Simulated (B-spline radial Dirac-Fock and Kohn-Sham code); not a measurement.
**Binding energies of Sg⁺**

System: Sg⁺, configuration [Rn] 5f14 6d3 7s2 (predicted ground configuration); nuclear rms radius 5.9666 fm (A = 269).

These are calculated numbers from a radial atomic solver; the model is Dirac-Fock ΔSCF + Breit + QED. The model has no electron correlation. Energies are counted from the vacuum level.

All terms are in eV, carry their sign (relaxation lowers the binding energy) and add up to the binding energy; ⟨r⟩ is the mean radius of the orbital in the initial state.

```
  subshell  −ε (Koopmans)  relaxation    Gaunt  retardation      QED  binding energy  ⟨r⟩ (bohr)
    K (1s)       166104.4     -123.34  -885.48        86.10  -429.31        164752.3       0.011
   L1 (2s)        33095.6      -74.34  -117.61         9.79   -78.52         32835.0       0.045
L2 (2p1/2)        32076.5      -81.60  -195.09        15.59   -12.80         31802.6       0.035
L3 (2p3/2)        24099.5      -71.66  -111.88        29.08   -11.47         23933.5       0.048
   M1 (3s)         8829.5      -44.09   -25.03         2.27   -18.11          8744.5       0.118
M2 (3p1/2)         8355.8      -46.20   -40.51         2.50    -3.49          8268.1       0.109
M3 (3p3/2)         6436.6      -40.72   -22.61         6.20    -3.32          6376.1       0.131
M4 (3d3/2)         5711.7      -45.09   -17.58         1.85     1.08          5651.9       0.112
M5 (3d5/2)         5364.0      -43.46   -12.49         2.01     0.29          5310.3       0.118
   N1 (4s)         2495.4      -23.07    -6.30         0.58    -5.05          2461.5       0.253
N2 (4p1/2)         2269.9      -23.48   -10.24         0.58    -0.85          2235.9       0.249
N3 (4p3/2)         1730.0      -20.56    -5.10         1.59    -0.85          1705.1       0.289
N4 (4d3/2)         1379.4      -21.18    -3.24         0.28     0.34          1355.6       0.281
N5 (4d5/2)         1286.9      -20.40    -1.96         0.34     0.13          1265.0       0.293
N6 (4f5/2)          825.9      -21.86    -0.32        -0.12     0.36           804.0       0.273
N7 (4f7/2)          799.7      -21.44     0.28        -0.11     0.27           778.7       0.278
   O1 (5s)          632.1      -10.99    -1.56         0.13    -1.39           618.3       0.510
O2 (5p1/2)          533.6      -10.71    -2.50         0.12    -0.19           520.4       0.523
O3 (5p3/2)          388.1       -8.92    -1.07         0.39    -0.19           378.3       0.603
O4 (5d3/2)          242.8       -8.16    -0.48         0.03     0.11           234.3       0.650
O5 (5d5/2)          221.1       -7.68    -0.19         0.05     0.06           213.3       0.677
O6 (5f5/2)          52.49       -5.83     0.17        -0.05     0.08           46.88       0.845
O7 (5f7/2)          48.56       -5.58     0.26        -0.04     0.07           43.27       0.868
   P1 (6s)          114.9       -3.37    -0.28         0.02    -0.30           111.0       1.094
P2 (6p1/2)          80.29       -3.04    -0.42         0.01    -0.02           76.81       1.187
P3 (6p3/2)          52.66       -2.05    -0.12         0.06    -0.01           50.53       1.441
 P4,5 (6d)          16.21       -0.88     0.01         0.00     0.02           15.36       2.184
   Q1 (7s)          16.24       -0.34    -0.02         0.00    -0.03           15.84       2.886
```

For the deepest level, K (1s), the Breit terms make up -0.485 % of the binding energy, QED -0.261 % and orbital relaxation -0.075 %.

Spin-orbit splittings: 2p 7869.1 eV, 3p 1892.0 eV, 3d 341.6 eV, 4p 530.8 eV, 4d 90.59 eV, 4f 25.30 eV, 5p 142.1 eV, 5d 21.03 eV.

Going to the tabulated ground configuration of the next ion removes an electron from Q1 (7s), computed at 15.84 eV. NIST lists 17.1 ± 0.5 eV as the ionisation energy of this species (semi-empirical), +1.26 eV from the computed value. Where a p, d or f shell is open in either ion the computed value averages over both j values and all terms, while the table refers to the lowest levels; that difference holds spin-orbit splitting (largest in heavy or highly charged ions), term energies where several electrons share open shells, and correlation, and it can reach 10 % or more.
